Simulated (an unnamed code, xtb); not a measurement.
Ranking isomers of C4H6N2O2Si

8 gas-phase structures of C4H6N2O2Si, from a drawn sample of its isomers (lower ones may exist). Each was relaxed with GFN2-xTB; where two conformers were screened, the lower at r2SCAN-D4/def2-SVP is listed:

A. `O=COc1nccn1[SiH3]`, a singlet
B. `C=Cc1nc(O[SiH3])no1`, a singlet
C. `O=C(O[SiH3])c1cc[nH]n1`, a singlet
D. `O=C(O)c1nccn1[SiH3]`, a singlet
E. `O=COc1cncn1[SiH3]`, a singlet
F. `O=C(O)c1cn([SiH3])cn1`, a singlet
G. `N#CCO[Si@@H]1N=CCO1`, a singlet
H. `O=C(O)c1cncn1[SiH3]`, a singlet

Problem. Make a reasoned guess at their ranking by r2SCAN-D4/def2-SVP single-point energy.

Solution. Calculated order at r2SCAN-D4/def2-SVP: H (0.000), D (0.088), F (0.238), C (0.415), G (0.472), A (1.041), E (1.061), B (2.193) eV. Less than 1 kcal/mol parts A and E, so the order within that pair means little. CCSD(T)/def2-SVP + ΔMP2/def2-TZVPP after further relaxation puts G lowest instead.

Energies above the lowest of each column, in eV; the last columns are at PBE0-D3(BJ)/def2-SVP geometries and were run for some of them only (a dash: not run or not comparable):

```
structure  GFN2-xTB  HF/STO-3G  r2SCAN-D4/def2-SVP  PBE0-D3(BJ)/def2-SVP  CCSD(T)/def2-SVP + ΔMP2/def2-TZVPP
        H     0.000      0.704               0.000                 0.000                               0.612
        D     0.094      0.815               0.088                 0.094                               0.719
        F     0.362      0.620               0.238                 0.284                               0.830
        C     0.277      1.183               0.415                 0.449                               0.999
        G     0.660      0.000               0.472                 0.448                               0.000
        A     0.416      1.142               1.041                     –                                   –
        E     0.570      0.820               1.061                     –                                   –
        B     1.201      1.573               2.193                     –                                   –
```

CCSD(T)/def2-SVP + ΔMP2/def2-TZVPP puts G lowest of those it was run on; GFN2-xTB picks H, r2SCAN-D4/def2-SVP picks H, PBE0-D3(BJ)/def2-SVP picks H. CCSD(T)/def2-SVP + ΔMP2/def2-TZVPP orders those it was run on as G (0.000), H (0.612), D (0.719), F (0.830), C (0.999) eV. Flexible structures stand in one conformer each, not always the lowest. Frequencies (GFN2-xTB) were run for C, D, F, G, H alone. The ΔMP2 step shifts differences by up to 0.561 eV, which makes them less sure. ΔMP2 is the change of the MP2 energy from the smaller to the larger basis.

Over these structures GFN2-xTB departs from r2SCAN-D4/def2-SVP by 0.346 eV on average once a common shift is removed. The r2SCAN-D4/def2-SVP energy: about 2.2 s on a shared host (unnamed code).

Hardware used for the timed runs behind this: 4 threads of Arm Neoverse V2. The machines were shared, and the unnamed code was a development build.
